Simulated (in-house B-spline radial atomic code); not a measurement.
**Ionising the thorium ion Th⁴⁹⁺ with different functionals**

Computed with a radial B-spline atomic code at the basis-set limit: scalar-relativistic (spin-free X2C) Hamiltonian, Fermi nucleus of rms radius 5.7848 fm, spin-polarised at highest spin, spherical fractional occupations for the functionals. The ionisation energy is the difference of two self-consistent energies, [Kr] 4d5 → [Kr] 4d4, without Breit or QED terms; ε is the level of the shell that loses the electron (its least bound occupied spin orbital). There is no spin-orbit coupling in this Hamiltonian.

Hybrids are left out here: with spherical fractional occupations of an open shell their exact exchange keeps a self-interaction that integer-occupation calculations don't have.

```
method      rung  ΔSCF (eV)  -ε(4d) (eV)
  PW91       GGA     2771.4       2735.9
  OLYP       GGA          ?            ?
  RPBE       GGA     2771.2       2735.8
  SCAN  meta-GGA          ?            ?
```

Task: What does SCAN give?

Result: ΔSCF 2773.6 eV, and -ε(4d) = 2738.6 eV.

Task: What does OLYP give?

Result: ΔSCF 2775.4 eV, and -ε(4d) = 2739.9 eV.

Task: How do they compare with the NIST value?

Result: NIST lists 2737 eV ± 4 (tabulated theory, ground level to ground level). Errors run from +34.2 to +38.4 eV. The correlated functionals all miss on the same side by more than they spread, so the cause is common to them (spin-orbit coupling, Breit-QED terms, multiplet and fine-structure energies, or a listed next ion that isn't the cheapest removal here) and closeness doesn't rank the functionals.

Timing: 4 timed runs behind this needed 0.17 to 0.27 s of wall time each, on one thread (processor not recorded).
